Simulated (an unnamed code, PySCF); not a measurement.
CH4OSe2, SMILES CO[Se][SeH]. Atoms are numbered in the order given.

```xyz
8

Se     0.5020    -0.1888     0.8466
O      1.6774    -0.7212    -0.4151
C      1.2808    -1.8149    -1.2031
H      0.4135    -1.5643    -1.8415
H      2.1328    -2.0559    -1.8569
H      1.0293    -2.7032    -0.5963
Se    -1.1529     0.8701    -0.3702
H     -2.0351    -0.3001    -0.5636
```

The structure is a stationary point at PBE0-D3(BJ)/def2-SVP. The structure was generated by enumeration, and PubChem lists no compound with its InChIKey, so it may never have been made. One conformer was computed; it need not be the lowest.

Two levels are set side by side: PBE-D3(BJ)/def2-SVP (unnamed code) and PBE0-D3(BJ)/def2-SVP (unnamed code). Each level has its own optimised geometry; the coordinates shown are those of the second. Frequencies come from the Hessian of PySCF at each geometry. Differences are taken from unrounded values.

| quantity | PBE0-D3(BJ) |
|---|---|
| mean bond length (Å) | 1.473 |
| bond Se1–O2 (Å) | 1.805 |
| bond Se1–Se7 (Å) | 2.311 |
| bond O2–C3 (Å) | 1.405 |
| bond C3–H4 (Å) | 1.106 |
| bond C3–H5 (Å) | 1.101 |
| bond C3–H6 (Å) | 1.105 |
| bond Se7–H8 (Å) | 1.478 |
| highest harmonic wavenumber (cm⁻¹) | 3148 |
| mean harmonic wavenumber (cm⁻¹) | 1238 |
| zero-point energy (kcal/mol) | 31.84 |

Problem. What does PBE-D3(BJ) give, and how far is it from PBE0-D3(BJ)? (An estimate is asked for; the answer gives what the named calculation found.)

Solution. 
| quantity | PBE-D3(BJ) | PBE-D3(BJ) minus PBE0-D3(BJ) |
|---|---|---|
| mean bond length (Å) | 1.490 | 0.017 |
| bond Se1–O2 (Å) | 1.841 | 0.037 |
| bond Se1–Se7 (Å) | 2.336 | 0.025 |
| bond O2–C3 (Å) | 1.419 | 0.014 |
| bond C3–H4 (Å) | 1.115 | 0.009 |
| bond C3–H5 (Å) | 1.110 | 0.009 |
| bond C3–H6 (Å) | 1.114 | 0.009 |
| bond Se7–H8 (Å) | 1.495 | 0.017 |
| highest harmonic wavenumber (cm⁻¹) | 3046 | -102 |
| mean harmonic wavenumber (cm⁻¹) | 1187 | -51 |
| zero-point energy (kcal/mol) | 30.53 | -1.31 |

Exact exchange shortens and stiffens bonds; PBE has none. Differences between two approximate levels are no errors against the true value.
